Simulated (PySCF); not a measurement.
From one molecule to another.

First species: C5H2FNO.
Numbering: `[N:1]#[C:2][C:3]1=[CH:4][C:5](=[O:6])[C@H:7]1[F:8]` (hydrogens: H9 on C4; H10 on C7)

Second species: C7H8O2.
SMILES: `C=C/C=C/C=C/OC=O`

Levels: PBE0/def2-SVPD for dipole moment, HOMO energy, LUMO energy, HOMO–LUMO gap, static isotropic polarisability and electronic spatial extent ⟨r²⟩ about the centre of nuclear charge; TDDFT PBE0/def2-SVPD for lowest singlet excitation; TDA PBE0/def2-SVPD for lowest triplet excitation (Tamm–Dancoff); GFN2-xTB for rotational constant A and rotational constant C. Geometries: GFN2-xTB. Each species is one conformer at its optimised geometry, gas phase, non-relativistic unless stated; the electronic structure was computed with PySCF and density fitting.

The conformers computed, where there is a choice (atom-mapped SMILES and torsion angles):
- `[CH2:1]=[CH:2]/[CH:3]=[CH:4]/[CH:5]=[CH:6]/[O:7][CH:8]=[O:9]`: C1–C2–C3–C4 180°, C3–C4–C5–C6 180°, C5–C6–O7–C8 180°, C6–O7–C8–O9 0°

(1) Which of the two has the higher dipole moment, and by how much?

(2) Which of the two has the higher T1 energy, and by how much?

(3) Which has the higher HOMO–LUMO gap?

(4) Which has the higher HOMO energy?

(5) Which has the higher rotational constant A?

(6) Which has the higher ⟨r²⟩?

(7) Which of the two has the higher rotational constant C, and by how much?

(8) Which of the two has the higher LUMO energy, and by how much?

Answers

(1) The first: 2.08 D against 1.92 D, a difference of 0.16 D.

(2) The first: 2.85 eV against 2.39 eV, a difference of 0.46 eV.

(3) The first: 4.91 eV against 4.57 eV, a difference of 0.34 eV.

(4) The second: -6.29 eV against -8.37 eV, a difference of 2.08 eV.

(5) The second: 10.995 GHz against 4.511 GHz, a difference of 6.484 GHz.

(6) The second: 2386 bohr² against 917 bohr², a difference of 1469 bohr².

(7) The first: 1.151 GHz against 0.436 GHz, a difference of 0.715 GHz.

(8) The second: -1.72 eV against -3.46 eV, a difference of 1.74 eV.

On the first: The vertical singlet–triplet gap S1 − T1 is 0.40 eV (TDDFT singlet less Tamm–Dancoff triplet; S1: HOMO→LUMO, weight 0.97; T1: HOMO→LUMO, weight 0.94). S1 lies 1.66 eV below the HOMO–LUMO gap; its leading configuration is HOMO→LUMO, weight 0.97.

On the second: The polarisability is 18.01 Å³ as a volume (1 au = 0.148185 Å³), or 1.84 au for each of the 66 electrons. The dipole matches unit charges of opposite sign 0.40 Å apart (1 e·Å = 4.8032 D).

Run times: of two timed runs behind this (TDDFT PBE0/def2-SVPD; inputs of 10 to 17 atoms), the shorter took 38 s of wall time and the longer 51 s, on one thread of Arm Neoverse N1 or Intel Xeon Platinum 8488C. The hosts were shared, so the times are rough.
